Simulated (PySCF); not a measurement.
Pt(Cp)(Me)2 (C7H11Pt), SMILES [CH3][Pt+2][CH3].c1[cH-]ccc1 (of its parts, which are bonded in the computed structure), charge +1, multiplicity 1.

Coordinates come from a r2SCAN-D4/def2-SVP optimisation. The multiplicity is an assumed one; other spin states were not compared. The isomer is the one that the SMILES or the coordinates give; other isomers of the formula were not compared. The def2 effective core potentials stand for the cores of Pt; spin–orbit coupling is left out.

All values below come from TDDFT-CAM-B3LYP/def2-SVP (PySCF).

Vertical excitations. The molecule is in vacuum. State labels are in the subgroup Cs.

Computed UV-visible absorptions:
```tsv
state	symmetry	energy (eV)	λ (nm)	f	main pairs
S1	A"	2.44	509	0.003	HOMO→LUMO 95 %
S2	A'	2.82	440	0.009	HOMO−1→LUMO 80 %, HOMO−4→LUMO 15 %
S3	A'	3.20	387	0.004	HOMO−3→LUMO 83 %, HOMO−4→LUMO 13 %
S4	A"	3.32	373	0.002	HOMO−2→LUMO 91 %
S5	A'	4.19	296	0.070	HOMO−4→LUMO 59 %, HOMO−1→LUMO 17 %, HOMO−3→LUMO 10 %
S6	A"	5.44	228	0.009	HOMO−1→LUMO+1 62 %, HOMO−3→LUMO+1 21 %
S7	A'	5.60	222	0.065	HOMO→LUMO+1 49 %, HOMO−2→LUMO+1 26 %, HOMO−6→LUMO 21 %
S8	A"	5.61	221	0.008	HOMO−7→LUMO 72 %
S9	A'	5.86	212	0.076	HOMO−6→LUMO 61 %, HOMO−2→LUMO+1 22 %
S10	A"	6.15	201	0.024	HOMO−3→LUMO+1 33 %, HOMO−5→LUMO 33 %, HOMO−4→LUMO+1 21 %, HOMO−1→LUMO+1 7 %
T1	A"	1.84	675	0	HOMO→LUMO 91 %
T2	A'	2.24	554	0	HOMO−1→LUMO 88 %
T3	A'	2.83	438	0	HOMO−3→LUMO 70 %, HOMO−4→LUMO 25 %
T4	A"	2.89	429	0	HOMO−2→LUMO 88 %
```
Triplets are in the Tamm–Dancoff approximation, which puts them higher than full response would, so one can lie above its singlet here.
